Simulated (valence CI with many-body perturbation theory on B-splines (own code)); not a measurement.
# Missing levels of Cm88+

Method: valence CI with perturbative core correlation (CI+MBPT): six valence electrons over a frozen Dirac-Fock core [He], radial functions for each j: 9 s, 9 p, 8 d, 6 f, 3 g, 1 h, with the one-electron correlation potential Σ1, the two-electron term Σ2, the three-electron term Σ3, Breit, model QED; selected CI, second order for the rest, scaled by the run's own slope (own B-spline code, finite nucleus).

The last digits are not significant, and no measured levels were compared; by estimate large intervals hold to a few tenths of a per cent, small ones and those within an open d or f shell to about a per cent. Among the levels kept, up to 1800 cm⁻¹ of a level comes from second order outside the variational space, and about a tenth of that is noise between levels of different J, which matters for small intervals.

| Level | E (Ry) |
| --- | --- |
| (2s^2 2p1/2^2 2p3/2^2) J=2 | 0.0 |
| (2s^2 2p1/2^2 2p3/2^2) J=0 | 6.7 |
| (2s^2 2p1/2 2p3/2^3) J=1 | ? |
| (2s^2 2p1/2 2p3/2^3) J=2 | 359.9 |
| (2s 2p1/2^2 2p3/2^3) J=2 | 404.6 |
| (2s 2p1/2^2 2p3/2^3) J=1 | ? |
| (2s^2 2p3/2^4) J=0 | 723.0 |
| (2s 2p1/2 2p3/2^4) J=0 | 765.1 |
| (2s 2p1/2 2p3/2^4) J=1 | 768.3 |
| (2p1/2^2 2p3/2^4) J=0 | ? |
| (2s^2 2p1/2^2 2p3/2 3s) J=2 | 1058.0 |
| (2s^2 2p1/2^2 2p3/2 3s) J=1 | ? |
| (2s^2 2p1/2^2 2p3/2 3p1/2) J=2 | 1071.9 |
| (2s^2 2p1/2^2 2p3/2 3p1/2) J=1 | 1071.9 |
| (2s^2 2p1/2^2 2p3/2 3p3/2) J=3 | 1175.3 |
| (2s^2 2p1/2^2 2p3/2 3p3/2) J=1 | ? |
| (2s^2 2p1/2^2 2p3/2 3p3/2) J=2 | 1178.5 |
| (2s^2 2p1/2^2 2p3/2 3p3/2) J=0 | 1181.4 |
| (2s^2 2p1/2^2 2p3/2 3d3/2) J=2 | 1187.6 |
| (2s^2 2p1/2^2 2p3/2 3d3/2) J=3 | ? |

Levels are named by their leading jj configuration (3d3/2^4 stands for four electrons in 3d with j = 3/2), which in mixed levels can hold well under half, so a name can repeat and another be missing.

Question: The levels stand in rising order. What does the calculation give for the missing energies?

Answer: (2s^2 2p1/2 2p3/2^3) J=1 358.7; (2s 2p1/2^2 2p3/2^3) J=1 413.8; (2p1/2^2 2p3/2^4) J=0 822.3; (2s^2 2p1/2^2 2p3/2 3s) J=1 1059.0; (2s^2 2p1/2^2 2p3/2 3p3/2) J=1 1175.5; (2s^2 2p1/2^2 2p3/2 3d3/2) J=3 1188.3.

The calculation behind this took 5.5 min of wall time on one thread of Intel Xeon at 2.3 GHz. The host was shared with other jobs.
